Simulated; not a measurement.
Species: rhodium atom, Rh, charge 0, multiplicity 4.

Quantity: ionisation energy (to the triplet state of charge +1; each state is the SCF solution reached for its spin), in eV. Cores are frozen in MP2, double hybrids, RPA and coupled cluster. Open shells: UHF or UKS. Spin-orbit coupling is left out. Frozen are the shells of the preceding noble gas and the d and f shells that filled before the atom's block. Past Kr the def2 sets carry scalar-relativistic core potentials. CBS(X,Y): correlation extrapolated as X^-3; Hartree-Fock from the larger set.

CCSD(T)/CBS(def2-TZVPPD,def2-QZVPPD) gives 7.37 eV.

Problem. Another calculation gave 7.57 eV. Which level was it?
A) wB97M-V/def2-TZVPD
B) PBE0/def2-TZVPD
C) r2SCAN/def2-TZVPD
D) B2PLYP/def2-TZVPD

Solution. B, PBE0/def2-TZVPD. The others give 7.80 (r2SCAN), 7.14 (wB97M-V), 7.34 (B2PLYP) eV.
